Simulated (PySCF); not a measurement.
NICS in rings of unrelated molecules.

Definitions: NICS(0) = −σiso at the ring centroid; NICS(1) = −σiso and NICS(1)zz = −σzz at ±1 Å along the ring normal z. Level: GIAO PBE0/pcSseg-1 (PySCF, non-relativistic, gas phase) on the GFN2-xTB geometries, one conformer each. Atom numbers follow the mapped SMILES.

**Question.** Order these rings by mean NICS(1)zz, lowest (most negative) first (ppm).
A. ring P4–C6–C7–O8–C9–C10 in `[CH3:1][N:2]([CH3:3])[P:4]1(=[O:5])[CH2:6][CH2:7][O:8][CH2:9][CH2:10]1`
B. ring C3–C4–C5–S7–C8 in `[CH3:1][CH2:2][C@H:3]1[CH:4]=[C:5]([F:6])[S:7][CH2:8]1`
C. ring C3–O4–C5–C6–C7 in `[CH3:1][O:2][c:3]1[o:4][cH:5][cH:6][c:7]1[SiH2:8][OH:9]`
D. ring C2–C3–C4–C5–C6–P7 in `[Cl:1][c:2]1[cH:3][cH:4][cH:5][cH:6][p:7]1`
E. ring C3–C4–C5–C6–C8 in `[F:1][CH2:2][C@H:3]1[CH2:4][CH2:5][C:6](=[S:7])[CH2:8]1`
F. ring C2–C3–C4–O5–C6 in `[SiH3:1][c:2]1[cH:3][cH:4][o:5][cH:6]1`
G. ring P3–C7–C8 in `[CH3:1][CH2:2][P+:3]1([N:4]([CH3:5])[CH3:6])[CH:7]=[CH:8]1` (charge +1)

**Answer.** F (-27.7), D (-25.5), C (-23.0), G (-16.3), E (-1.9), B (-0.2), A (3.3).

```
            SMILES                                                     ring  NICS(0)  NICS(1)  NICS(1)zz  HOMA  rms pucker (Å)  ring atoms with four or more neighbours
     [SiH3]c1ccoc1        5-membered ring with O; formal bonds all aromatic    -11.7    -10.6      -27.7  0.46            0.00                                        0
        Clc1ccccp1        6-membered ring with P; formal bonds all aromatic     -7.8    -10.3      -25.5  0.92            0.00                                        0
  COc1occc1[SiH2]O        5-membered ring with O; formal bonds all aromatic    -11.8     -9.3      -23.0  0.35            0.00                                        0
CC[P+]1(N(C)C)C=C1  3-membered ring with P; formal bonds 1 double, 2 single    -18.9     -9.9      -16.3     –            0.00                                        1
 FC[C@H]1CCC(=S)C1           5-membered carbocycle; formal bonds all single      1.9     -2.5       -1.9     –            0.16                                        4
 CC[C@H]1C=C(F)SC1  5-membered ring with S; formal bonds 1 double, 4 single     -7.0     -2.8       -0.2     –            0.12                                        2
 CN(C)P1(=O)CCOCC1    6-membered ring with O and P; formal bonds all single     -2.1     -1.9        3.3     –            0.27                                        5
```

NICS(0) gives another order. The isotropic NICS(1) gives another order. HOMA uses Krygowski's 1993 parameters; it is left out where a ring has a four-coordinate atom, a triple bond, no multiple bond or a kind of bond without parameters. NICS(1) and NICS(1)zz are means over the two faces.

Run times: 7 timed runs behind this (PBE0/pcSseg-1 NMR shielding; inputs of 11 to 24 atoms) took 18 s to 2.9 min of wall time each (median 33 s), on one thread of various Arm Neoverse and Intel Xeon processors (where recorded). Some hosts were shared with other jobs, which can slow a run.
